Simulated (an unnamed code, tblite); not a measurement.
Organic functional molecules: gap (eV) at several levels, gas phase, relaxed structures; the unnamed code, xTB through tblite. The structures are stationary points that may keep the symmetry of their start.

```csv
species,state,geometry,GFN2-xTB,PBE-D4/def2-SVP,PBE-D4/def2-TZVP,r2SCAN-D4/def2-TZVP,PBE0-D4/def2-SVP,PBE0-D4/def2-TZVP
BTBT (C14H8S2),singlet,PBE-D4/def2-SVP,2.56,2.94,2.92,3.15,4.51,4.47
c1ccc2c(c1)oc1c3ccccc3oc21,singlet,PBE0-D4/def2-SVP,3.10,3.17,3.11,3.32,4.75,4.66
TCNQ (C12H4N4),singlet,PBE-D4/def2-SVP,1.16,1.39,1.39,1.50,2.61,2.61
tetraphenylethylene (C26H20),singlet,PBE-D4/def2-SVP,2.52,2.57,2.54,2.73,4.14,4.09
PTCDA (C24H8O6),singlet,PBE-D4/def2-SVP,1.40,1.49,1.47,1.59,2.72,2.69
```

Task: Estimate the rows for TTF (C6H4S4) (singlet, PBE0-D4/def2-SVP geometry); HAT-CN (C18N12) (singlet, r2SCAN-D4/def2-SVP geometry).

Result: 
```tsv
species	state	geometry	GFN2-xTB	PBE-D4/def2-SVP	PBE-D4/def2-TZVP	r2SCAN-D4/def2-TZVP	PBE0-D4/def2-SVP	PBE0-D4/def2-TZVP
TTF (C6H4S4)	singlet	PBE0-D4/def2-SVP	2.34	2.17	1.97	2.23	4.06	3.82
HAT-CN (C18N12)	singlet	r2SCAN-D4/def2-SVP	1.21	2.49	2.55	2.94	4.51	4.46
```

Over the 7 species that have every level, the mean is 2.04 at GFN2-xTB, 2.32 at PBE-D4/def2-SVP, 2.28 at PBE-D4/def2-TZVP, 2.49 at r2SCAN-D4/def2-TZVP, 3.90 at PBE0-D4/def2-SVP, 3.83 at PBE0-D4/def2-TZVP. Orbital gaps grow with the share of exact exchange and aren't one observable across functionals.

Hardware: 109 runs behind this (inputs of 14 to 46 atoms), on 1 to 4 threads of various AMD EPYC and Arm Neoverse processors, plus one NVIDIA H100 GPU for 35 of the runs. The hosts and some GPUs were shared. The unnamed code was a development build.
